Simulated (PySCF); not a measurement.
**Worked example: chemical shift, span and skew from a shielding tensor**

Ga(H)2(Me)(PH3) (CH8GaP), SMILES P.[CH3][GaH2] (of its parts, which are bonded in the computed structure), neutral, multiplicity 1. Atoms are numbered in the order given.

```xyz
11

Ga    -0.4789    -0.6328     0.0000
H     -1.2921    -0.5680     1.3494
H     -1.2921    -0.5680    -1.3494
C      1.3098    -1.4915     0.0000
H      1.1755    -2.5867     0.0000
H      1.9000    -1.2377    -0.8950
H      1.9000    -1.2377     0.8950
P      0.2233     1.8190     0.0000
H      1.0105     2.3242     1.0691
H      1.0105     2.3242    -1.0691
H     -0.7729     2.8306     0.0000
```
Charge 0, spin multiplicity 1.

Coordinates come from a r2SCAN-D4/def2-SVP optimisation. The structure was generated by enumeration; whether it is a known compound was not checked.

GIAO shieldings from PBE/pcSseg-1 (PySCF), non-relativistic, no solvent. The symmetric part of the tensor of C4 has the principal values 187.3, 188.2, 193.5 ppm. The same nucleus in TMS has σ = 182.0 ppm at this level (PySCF, at its B3LYP-D3(BJ)/def2-TZVP geometry).

Problem. Work out the isotropic shielding, the ¹³C shift against TMS, the span and the skew.

Solution. 
σ(iso) = (σ11 + σ22 + σ33)/3 = 189.7 ppm. δ = σ(ref) − σ(iso) = 182.0 − (189.7) = -7.7 ppm.
Span Ω = σ33 − σ11 = 6.2 ppm. Skew κ = 3(σ(iso) − σ22)/Ω = 0.71. Tumbling in solution averages the tensor to δ; in a static solid the shielding alone would spread this spin-1/2 line over Ω.
